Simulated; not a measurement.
A set of 12 reactions (redistribution), with CCSD(T)/CBS values in kJ/mol:

```
                                                                                                                             reaction      ΔE
                                                                  `C[O][Ge][NH2]` + `COC1=N[SiH]1C` → `C[O][Ge][O]C` + `C[SiH]1N=C1N`   -29.7
                                                     `[Cl][GeH2][SeH]` + `[SiH3]N[SiH2]Cl` → `Cl[SiH2][NH][GeH2][Cl]` + `[SiH3][SeH]`    23.4
                                             `CB(O[SiH3])O[SiH3]` + `[CH3][Al]([OH])[OH]` → `[SiH3]OBO[SiH3]` + `C[O][Al]([CH3])[OH]`   100.8
                                                                `[NH2][Y]([OH])[OH]` + `ClB(Cl)Br` → `[OH][Y]([OH])[Cl]` + `NB(Cl)Br`  -193.7
                                           `[OH][Ge]([Cl])([Cl])[Cl]` + `C[Si](C)(N)O` → `[NH2][Ge]([Cl])([Cl])[Cl]` + `C[Si](C)(O)O`   -32.1
                                                             `O[SiH](F)[O][GeH3]` + `NCN[SiH3]` → `F[SiH2][O][GeH3]` + `NC(O)N[SiH3]`   162.4
                                                              `[OH][Zn][SiH3]` + `CS[SiH](N)F` → `[NH2][Zn][OH]` + `CS[SiH](F)[SiH3]`    97.6
                                                                      `[F][SnH2][F]` + `N#C[SiH2]Cl` → `N#[C][SnH2][F]` + `F[SiH2]Cl`   -67.6
                                                                              `[AlH2][O][GaH2]` + `BC` → `[BH2][GaH2]` + `C[O][AlH2]`   203.7
                                                                                    `ClBB[SeH]` + `CC[TeH]` → `ClB[TeH]` + `CCB[SeH]`  -106.0
`FC(F)(F)C1=CC(C(F)(F)F)=[O+][Ga-]([F])([F])[O]1` + `CB(Cl)[SeH]` → `[F][Ga]([F])[SeH]` + `C[B-]1(Cl)OC(C(F)(F)F)=CC(C(F)(F)F)=[O+]1`   -15.3
                                                      `C[O][Ga]([OH])[SH]` + `[CH3][Sn][Br]` → `C[O][Ga]([OH])[Br]` + `[CH3][Sn][SH]`    10.3
```

Calculated with an electronic-structure code (gas phase, PBE0-D4/def2-TZVP geometries, no zero-point term in ΔE). CBS: MP2 limit from def2 TZ/QZ plus the TZ coupled-cluster correction, frozen cores. This one scheme is used for every species. Functionals use def2-TZVPP. B3LYP here is the variant with VWN-RPA as its local correlation; programs differ in this. Elements past krypton have def2 core potentials. For Br, Ga, Ge, Se, Sn, Te, Y outer-core shells are correlated without core-valence functions, which leaves a few kJ/mol of doubt a bond. Scalar relativity is left out up to krypton. One conformer a species, not always the lowest.

Give the mean, mean absolute and largest difference (level minus CCSD(T)/CBS, kJ/mol) for: r2SCAN-D4, B3LYP-D4, ωB97M-V, PBE, r2SCAN, PBE0, HF/def2-TZVPP, MP2/def2-TZVPP, SCS-MP2/def2-TZVPP, CCSD/def2-TZVPP, CCSD(T)/def2-TZVPP, MP2/def2-QZVPP, HF/CBS(def2), CCSD/CBS(def2). (An estimate is asked.)

The calculation gave: 
| level | mean | mean absolute | largest |
| --- | --- | --- | --- |
| r2SCAN-D4 | -0.2 | 2.8 | 7.3 |
| B3LYP-D4 | -0.3 | 3.8 | -7.6 |
| ωB97M-V | -0.7 | 3.5 | 11.1 |
| PBE | -2.6 | 7.6 | -14.3 |
| r2SCAN | -0.2 | 2.8 | 7.1 |
| PBE0 | -2.3 | 4.2 | -9.4 |
| HF/def2-TZVPP | -0.7 | 10.3 | -34.6 |
| MP2/def2-TZVPP | 0.0 | 4.0 | 15.9 |
| SCS-MP2/def2-TZVPP | -0.2 | 3.8 | 10.9 |
| CCSD/def2-TZVPP | -1.0 | 2.8 | -8.2 |
| CCSD(T)/def2-TZVPP | -1.2 | 3.1 | -6.6 |
| MP2/def2-QZVPP | 0.8 | 3.8 | 15.1 |
| HF/CBS(def2) | -0.3 | 10.5 | -34.7 |
| CCSD/CBS(def2) | 0.2 | 1.8 | -5.3 |

The largest T1 diagnostic in the set is 0.017, for `[NH2][Zn][OH]` (customary mark 0.02).

CCSD(T)/CBS is a level of theory with its own doubt, and the functionals carry their triple-zeta basis error, so these figures describe this set and don't rank the functionals.

Wall-clock times of runs on species here (4 to 20 atoms): PBE0-D4/def2-TZVPP single point (48 runs), 0.9 to 18 s each on 2 to 11 threads, plus one NVIDIA H100 GPU for 5 of the runs; r2SCAN-D4/def2-TZVPP single point (48 runs), 1.6 to 11 s each on 2 to 11 threads, plus one NVIDIA H100 GPU for 5 of the runs; wB97M-V/def2-TZVPP single point (48 runs), 3.4 to 27 s each on 2 to 11 threads, plus one NVIDIA H100 GPU for 5 of the runs; CCSD(T)/def2-QZVPP single point (5 runs), 5.5 to 32 s each on one NVIDIA H100 GPU, with 2 threads; PBE0-D4/def2-TZVP relaxation (48 runs), 6.5 s to 1.7 min each on 2 to 11 threads, plus one NVIDIA H100 GPU for 7 of the runs; PBE0-D4/def2-TZVP vibrational analysis (36 runs), 9.5 s to 9.2 min each on 2 to 4 threads, plus one NVIDIA H100 GPU for one of the runs. They ran on various AMD EPYC, Arm Neoverse and Intel Xeon processors (where recorded). Some hosts and some GPUs were shared with other jobs. The program was a development build.
